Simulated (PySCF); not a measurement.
Planning an excited-state job on 2-chlorobenzonitrile (`N#Cc1ccccc1Cl`).

Method: TDDFT CAM-B3LYP/def2-SVPD, vertical, gas phase, core orbitals frozen in the response (PySCF 2.14.0, density-fitted response routines). Geometry: PBE0-D3(BJ)/def2-SVP. Work: 10 singlets by full TDDFT, 4 Tamm–Dancoff triplets, polarisability, ΔSCF ions, density fitting. The input is one job of a driver script: a line of settings, then coordinates in Å.

Input:
```
{"job": {"kind": "uv", "xc": "CAM-B3LYP", "basis": "def2-SVPD", "ip": true}, "charge": 0, "multiplicity": 1}
N      3.301965     1.398990    -0.041919
C      2.201674     1.037993     0.006161
C      0.829489     0.639188     0.067336
C     -0.179020     1.613934     0.115182
C     -1.515289     1.240082     0.177138
C     -1.858274    -0.112074     0.191532
C     -0.871091    -1.092403     0.144284
C      0.469709    -0.720533     0.082365
Cl     1.689510    -1.933863     0.025989
H      0.107853     2.666702     0.103463
H     -2.292218     2.005765     0.214997
H     -2.907590    -0.411012     0.240789
H     -1.127527    -2.152620     0.155288
```

Hardware: one thread of an Arm Neoverse N1, on a shared host.

Q: How large is the basis?

A: 219 functions for 70 electrons, with 852 fitting functions; the fitted three-index integrals, 852 × 219 × 220/2 numbers of 8 bytes, come to 160 MiB.

Question: Which is nearest to the wall time?
A. 6.0 min
B. 48 min
C. 45 s

Answer: A. The run took 6.0 min. The SCF took 14 cycles.

Other jobs ran on the host; a repeat could differ by tens of per cent or more.

The run converged: HOMO -8.97 eV, LUMO -0.88 eV; lowest singlet 4.99 eV; lowest triplet 3.68 eV (Tamm–Dancoff); mean polarisability 98.0 au.
